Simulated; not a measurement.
The numbers below are computed, except where a source is named.
Q: At II, 84 electrons, occupied as [Xe] 4f14 5d10 6s1 6p5 (not the ground configuration). Code: a radial shooting solver on a logarithmic mesh with Libxc functionals. Model: Dirac Kohn-Sham, HCTH/407, spin-unpolarised, spherical densities, point nucleus; open shells fill j = l - 1/2 first.

Spin-orbit splittings of the eigenvalues, e(l+1/2) - e(l-1/2), with zeta = 2 splitting/(2l+1) and mean radii in bohr:

shell  occ.  splitting (eV)  zeta (eV)  <r> j=l-1/2  <r> j=l+1/2
2p        6            2600       1734      0.05196      0.06125
3p        6           586.6      391.1       0.1559       0.1728
3d       10           123.5      49.41       0.1497       0.1547
4p        6           146.8      97.86       0.3629       0.3980
4d       10           27.43      10.97       0.3994       0.4104
4f       14               ?          ?       0.4137       0.4196
5p        6           30.07      20.04       0.8327       0.9177
5d       10           3.998      1.599        1.093        1.129
6p        5           3.534      2.356        2.233        2.525

Estimate the 4f splitting.

A: 6.547 eV (zeta = 1.871 eV).

The run behind this took 0.25 s of wall time on one thread (processor not recorded).
